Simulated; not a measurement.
Results of a calculation; reference values are marked as such.
Neutral neptunium, 93 electrons, occupied as [Rn] 5f4 6d1 7p2 (not the ground configuration). Level of theory: scalar-relativistic Kohn-Sham, r2SCAN, spin-polarised, spherical densities, finite nucleus; open shells are filled with parallel spins first (spin-orbit coupling, left out, can overturn this in heavy ions); meta-GGA in the generalised Kohn-Sham scheme; Fermi nuclear charge, rms radius 5.7436 fm (a radial shooting solver on a logarithmic mesh with Libxc functionals).

Local quantities along the radius. ELF = 1/(1 + alpha^2) is the electron localisation function; alpha = (tau - tau_W)/tau_unif compares the Pauli kinetic energy density with that of the uniform gas (summed over spins). tau is taken from the large components.

```
   r/bohr * ELF (the largest magnitude, 1, reaches the edge; | marks zero)
0.0007464 |                                                      *
 0.001036 |                                                      *
 0.001438 |                                                      *
 0.001997 |                                                      *
 0.002794 |                                                      *
 0.003879 |                                                      *
 0.005385 |                                                     *
 0.007475 |                                                    *
  0.01038 |                                            *
   0.0144 |                         *
     0.02 |                  *
  0.02776 |                             *
  0.03853 |                                        *
  0.05392 |                                *
  0.07485 |                  *
   0.1039 |                                 *
   0.1442 |                                  *
   0.2002 |                *
    0.278 |                                    *
   0.3859 |                                *
   0.5357 |                 *
   0.7436 |                                   *
    1.041 |                      *
    1.445 |                           *
    2.005 |                              *
    2.784 |       *
    3.864 |          *
    5.364 |                              *
    7.447 |                        *
    10.34 |   *
    14.35 *
```

On this mesh the ELF has minima near r = 0.020, 0.075, 0.20, 0.54, 1.2, 3.3 bohr, which separate the shells, and maxima near 0.039 (0.74), 0.12 (0.70), 0.33 (0.71), 0.74 (0.65), 1.7 (0.60), 5.4 (0.56).

Time and hardware: the run behind this took 0.28 s of wall time on one thread (processor not recorded).
